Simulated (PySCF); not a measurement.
**How methods differ on the ionisation energy of Ac⁸⁶⁺**

Ac⁸⁶⁺ [He] 2s1 [2s1/2^1, M_J = 1/2] → Ac⁸⁷⁺ 1s2, as a difference of total energies. All numbers are calculated (PySCF 2.14, the two-component X2C-1e Hamiltonian, in an even-tempered Gaussian basis (16 s from 86 bohr⁻², ratio 2.4; 13 p from 110 bohr⁻², ratio 2.4; 5 d from 340 bohr⁻², ratio 2.6; 4 f from 510 bohr⁻², ratio 2.6)). Correlated levels: nothing frozen; the 22 highest virtual spinors dropped. "Screened" scales the spin-orbit matrix elements by Boettger's factors to mimic the two-electron term; Breit and QED terms are absent.

| method | ionisation energy (eV) | difference from reference (eV) |
| --- | --- | --- |
| GHF (screened spin-orbit) | 30344.5 | +51.4 |
| GMP2 (screened spin-orbit) | 30344.8 | +51.7 |

Reference: 30293.1 ± 0.5 eV (theoretical estimate listed by NIST; NIST Atomic Spectra Database, ionization energies).

For this ion Breit and QED terms and the two-electron picture change, all absent here, outweigh the correlation shift from GHF to GMP2.
